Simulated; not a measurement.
`C[SiH](F)P` + `BC[SiH2]CC` → `BC[SiH](C)F` + `CC[SiH2]P`  (redistribution)

Isolated molecules relaxed with PBE0-D4/def2-TZVP; ΔE leaves out vibrations. CCSD(T)/CBS adds triple-zeta CCSD(T) − MP2 to the extrapolated MP2 energy (def2 sets, frozen cores). Functionals use def2-TZVPP. One conformer a species, not always the lowest.

```
      species  PBE energy (Eh)
 `C[SiH](F)P`       -772.09667
 `BC[SiH2]CC`       -434.95379
`BC[SiH](C)F`       -494.95896
  `CC[SiH2]P`       -712.09426
```

Work out ΔE.

ΔE = (-494.95896) + (-712.09426) − (-772.09667) − (-434.95379) = -0.00276 Eh = -7.2 kJ/mol. CCSD(T)/CBS gives -7.8 kJ/mol.

Largest T1 diagnostic among the species: 0.012.

In def2-TZVPP, CCSD(T) changes the Hartree–Fock value by +3.2 kJ/mol (the triples alone add +0.6 kJ/mol) and MP2 changes it by +3.3 kJ/mol.

Wall times of runs on species here: CCSD(T)/def2-TZVPP single point (4 runs), 2.4 to 21 min each. They ran on 2 to 4 threads of Arm Neoverse V1 (where recorded). Some shared hosts; development build.
